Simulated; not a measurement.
Ne9+, configuration 1s0.75 2s0.25 (fractional occupations, a model configuration). Calculated with a radial shooting solver on a logarithmic mesh with Libxc functionals: scalar-relativistic Kohn-Sham, PBE, spin-polarised, spherical densities, finite nucleus; open shells are filled with parallel spins first; Fermi nuclear charge, rms radius 3.0055 fm.

Normalised radial functions P(r) = r R(r), r in bohr:

r	1s up	3s up
0.01639	0.8904	0.1651
0.02257	1.1513	0.2126
0.03133	1.4621	0.2678
0.04315	1.7863	0.3220
0.0599	2.0933	0.3645
0.08249	2.2946	0.3708
0.1136	2.3089	0.3107
0.1577	2.0559	0.1467
0.2172	1.5579	-0.1206
0.2991	0.9453	-0.4306
0.4151	0.4120	-0.6123
0.5717	0.1196	-0.4236
0.7936	0.0183	0.2026
1.093	0.0013	0.8472
1.505	0.0000	0.9462
2.089	0.0000	0.5027
2.877	0.0000	0.1236
3.994	0.0000	0.0105

1s up: eigenvalue -1319.8 eV, 0 radial nodes, <r> = 0.149 bohr, 90 % of the charge inside 0.265 bohr. 3s up (empty): eigenvalue -133.98 eV, 2 radial nodes at r = 0.190, 0.725 bohr, <r> = 1.39 bohr, 90 % of the charge inside 2.00 bohr.

Timing: the run behind this took 0.04 s (wall time) on one thread (processor not recorded).
